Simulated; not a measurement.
All-electron atom: the rhodium ion Rh2+ in [Kr] 4d7.

Method: Dirac Kohn-Sham, BLYP, spin-unpolarised, spherical densities, finite nucleus; open shells are shared between the two j in proportion to 2j + 1; Fermi nuclear charge, rms radius 4.4945 fm; computed with a radial shooting solver on a logarithmic mesh with Libxc functionals.

Energy parts (eV):
part                       energy
total                 -130193.262
kinetic                135734.536
electron-nucleus      -314277.280
Hartree                 52125.356
exchange-correlation    -3775.874

Orbitals (lengths in bohr, moments of r in powers of bohr; <r^-3> diverges for s and p1/2; r(max) is where P^2 peaks):
orbital  occ.  eigenvalue (eV)   r(max)  <r^-3>   <1/r>     <r^2>
1s1/2       2        -23050.68  0.02117       -   47.05  0.001438
2s1/2       2        -3359.161   0.1199       -   10.79   0.02368
2p1/2       2        -3112.142  0.09292       -   10.77   0.01777
2p3/2       4        -2967.443  0.09700    3022   10.18   0.01911
3s1/2       2        -617.3750   0.3516       -   3.742    0.1747
3p1/2       2        -520.6890   0.3382       -   3.646    0.1708
3p3/2       4        -495.7993   0.3479   527.8   3.502    0.1804
3d3/2       4        -324.4923   0.2896   79.66   3.330    0.1623
3d5/2       6        -319.5826   0.2924   75.38   3.293    0.1653
4s1/2       2        -103.3149   0.8805       -   1.413     1.081
4p1/2       2         -73.8255   0.9256       -   1.293     1.272
4p3/2       4         -69.8581   0.9503   84.14   1.249     1.346
4d3/2     2.8         -25.9173    1.123   7.445  0.9295     2.489
4d5/2     4.2         -25.4715    1.134   6.972  0.9182     2.546

The highest occupied level is 4d5/2 at -25.472 eV. Summed over all electrons, <r^2> = 30.97 bohr^2, which gives a Langevin (diamagnetic) susceptibility term of -24.5 x 10^-6 cm^3/mol. The density falls to 0.001 e/bohr^3 at r = 3.45 bohr. The electron density at the nucleus is 1.21e+05 e/bohr^3.

The calculation behind this took 0.1 s (wall time) on one thread (processor not recorded).
